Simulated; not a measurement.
Reaction (formal exchange of groups at a Ga–O bond): `FC(F)(F)C[O][GaH2]` + `[F][GaH2]` → `[F][GaH][GaH2]` + `OCC(F)(F)F`

Computed with an electronic-structure code on PBE0-D4/def2-TZVP structures; ΔE is electronic, products minus reactants. CCSD(T)/CBS adds triple-zeta CCSD(T) − MP2 to the extrapolated MP2 energy (def2 sets, frozen cores). DFT in def2-TZVPP. HSE06 is defined as in plane-wave codes. For Ga outer-core shells are correlated without core-valence functions, which leaves a few kJ/mol of doubt a bond. Scalar relativity is left out up to krypton. Each species was taken in one conformer, which may not be the lowest.

`FC(F)(F)C[O][GaH2]`:

Z-matrix (Å, degrees):
```
C
F 1 1.338
F 1 1.348 2 107.4
F 1 1.333 2 107.9 3 -115.0
C 1 1.516 2 110.8 3 121.3
O 5 1.384 1 111.0 2 -177.0
H 5 1.099 1 106.2 2 -52.7
H 5 1.096 1 107.0 2 62.6
Ga 6 1.801 5 122.3 1 84.6
H 9 1.552 6 112.9 5 -167.5
H 9 1.560 6 115.1 5 15.5
```

`[F][GaH2]`:

Cartesian coordinates in Å:
```
F -1.308 -0.891 -0.403
Ga 0.101 0.069 0.031
H 0.939 -0.536 1.193
H 0.268 1.359 -0.822
```

`[F][GaH][GaH2]`:

```xyz
6

F     2.100    0.786    0.889
Ga    0.657   -0.241    0.984
Ga   -0.823    0.113   -0.959
H     0.673   -1.127    2.282
H    -0.654   -0.739   -2.270
H    -1.952    1.207   -0.925
```

`OCC(F)(F)F`:

Z-matrix (Å, degrees):
```
C
C 1 1.515
O 1 1.395 2 112.2
H 1 1.091 2 107.8 3 -118.5
H 1 1.097 2 107.1 3 124.9
F 2 1.345 1 110.7 3 -58.4
F 2 1.332 1 112.6 3 61.7
F 2 1.338 1 110.5 3 -177.5
H 3 0.962 1 108.8 2 63.6
```

**Question.** Is it downhill or uphill in electronic energy at CCSD(T)/CBS, and by how much? (Estimate.)

**Answer.** The calculation gave: Uphill: ΔE = +32.1 kJ/mol.

**Question.** What do these levels give: LDA (SPW92), revPBE-D4, B97M-V, HSE06-D4, ωB97M-V, B2PLYP, r2SCAN0, CAM-B3LYP, CCSD/def2-SVP, MP2/def2-TZVPP, SCS-MP2/def2-TZVPP, MP2/CBS(def2)? (Estimate.)

**Answer.** The program gave: LDA (SPW92) 27.7, revPBE-D4 26.3, B97M-V 42.1, HSE06-D4 21.8, ωB97M-V 33.1, B2PLYP 34.6, r2SCAN0 29.7, CAM-B3LYP 34.7, CCSD/def2-SVP 49.7, MP2/def2-TZVPP 43.4, SCS-MP2/def2-TZVPP 43.6, MP2/CBS(def2) 38.0 kJ/mol.

**Question.** What do rigid-rotor, harmonic-oscillator terms from PBE0-D4/def2-TZVP frequencies (298.15 K, 1 bar) make of the CCSD(T)/CBS value? (An estimate is asked.)

**Answer.** The calculation gave: ΔZPE = +9.8 kJ/mol, ΔH = +42.7 kJ/mol, ΔS = 19 J/(mol·K), ΔG = +37.1 kJ/mol. Modes under 50 cm⁻¹ make the entropy rough.

Largest T1 diagnostic among the species: 0.014.

At CCSD(T), def2-SVP lies +19.3 kJ/mol from the extrapolated value and def2-TZVPP +5.4 kJ/mol. Leaving LDA and LC-ωPBE aside and taking each functional with its dispersion term where it has one, the values, not all of them listed here, spread over 20.3 kJ/mol, from PBE-D4 to B97M-V. LDA lies +9.5 kJ/mol from PBE without D4.

Wall-clock times of runs on species here (4 to 11 atoms): revPBE-D4/def2-TZVPP single point (4 runs), 0.6 to 2.8 s each; LC-wPBE/def2-TZVPP single point (4 runs), 0.75 to 3.8 s each; CCSD(T)/def2-SVP single point (4 runs), 2.1 to 27 s each; B97M-V/def2-TZVPP single point (4 runs), 2 to 14 s each; PBE0-D4/def2-TZVP relaxation (4 runs), 7.5 s to 2 min each; PBE0-D4/def2-TZVP vibrational analysis (4 runs), 27 s to 4.6 min each. They ran on 2 to 4 threads of various AMD EPYC and Arm Neoverse processors (where recorded). Some hosts were shared, and the program was a development build.
